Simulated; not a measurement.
Question: Md+, configuration [Hg] 5f13 6p5 7s2 (not the ground configuration). All-electron calculation, Dirac Kohn-Sham, PBE, spin-unpolarised, spherical densities, finite nucleus; open shells fill j = l - 1/2 first; Fermi nuclear charge, rms radius 5.89 fm (estimated from 0.836 A^(1/3) + 0.57 fm). Program: a radial shooting solver on a logarithmic mesh with Libxc functionals. Some entries of the table are withheld. Estimate them.

orbital  occ.  eigenvalue (hartree)  r(max) (bohr)  <r> (bohr)
1s1/2       2             -5357.129       0.006778     0.01181
2s1/2       2             -1038.193        0.04183     0.04866
2p1/2       2             -1006.109        0.02891     0.03877
2p3/2       4             -779.7942        0.03909     0.05031
3s1/2       2             -269.8192         0.1188      0.1274
3p1/2       2                   (1)         0.1092      0.1188
3p3/2       4                   (2)         0.1292      0.1394
3d3/2       4             -177.6085        0.09855      0.1196
3d5/2       6             -167.4281         0.1037      0.1255
4s1/2       2             -72.51889         0.2633      0.2746
4p1/2       2             -65.44631         0.2583      0.2712
4p3/2       4             -50.88498         0.2959      0.3103
4d3/2       4             -39.72699         0.2824      0.3037
4d5/2       6             -37.15675         0.2927      0.3148
4f5/2       6             -22.45232         0.2438      0.2971
4f7/2       8             -21.73412         0.2482      0.3024
5s1/2       2             -16.97201         0.5346      0.5569
5p1/2       2             -14.02456         0.5446      0.5727
5p3/2       4             -10.22565         0.6192      0.6549
5d3/2       4              -5.91378         0.6540      0.7145
5d5/2       6              -5.35462         0.6772      0.7425
6s1/2       2                   (3)          1.120       1.228
6p1/2       2              -1.77397          1.210       1.363
6p3/2       3              -1.18650          1.429       1.639
5f5/2       6              -0.63862         0.7972       1.049
5f7/2       7              -0.55871         0.8146       1.088
7s1/2       2              -0.40843          2.882       3.286

Answer: 
(1) 3p1/2 eigenvalue (hartree): -254.7430
(2) 3p3/2 eigenvalue (hartree): -201.3383
(3) 6s1/2 eigenvalue (hartree): -2.65793

Cost: the run behind this took 0.27 s on one thread of Arm Neoverse N1. The host was shared, so the time is rough.
